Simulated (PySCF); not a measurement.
Here is a job for PySCF.
```python
from pyscf import gto, scf, dft, solvent

mol = gto.Mole()
mol.atom = '''
    C    -0.013287   -0.006567    0.658005
    C     0.013287    0.006567   -0.658005
    H    -0.020896    0.901691    1.238223
    H    -0.028738   -0.926221    1.219823
    H     0.028738    0.926221   -1.219823
    H     0.020896   -0.901691   -1.238223
'''
mol.basis = 'def2-svpd'
mol.charge = 0
mol.spin = 0
mol.verbose = 4
mol.build()

mf = dft.RKS(mol)
mf.xc = 'm062x'
mf = mf.ddCOSMO()
mf.with_solvent.eps = 8.93
mf.kernel()
```

Question: Estimate the Mulliken (on the basis functions themselves) charges in atom order that PySCF with M062X/def2-SVPD, ddCOSMO(dichloromethane) returns for this input.

Answer: C1 0.12, C2 0.12, H3 -0.06, H4 -0.06, H5 -0.06, H6 -0.06

Question: What is the computed HOMO-LUMO gap (M062X/def2-SVPD, ddCOSMO(dichloromethane))?

Answer: 10.32 eV

Question: Estimate the dipole moment that M062X/def2-SVPD, ddCOSMO(dichloromethane) returns for this input.

Answer: 0.00 D

Question: What total energy does M062X/def2-SVPD, ddCOSMO(dichloromethane) give?

Answer: -78.4836 Eh

Question: What number of basis functions does M062X/def2-SVPD, ddCOSMO(dichloromethane) give?

Answer: 72
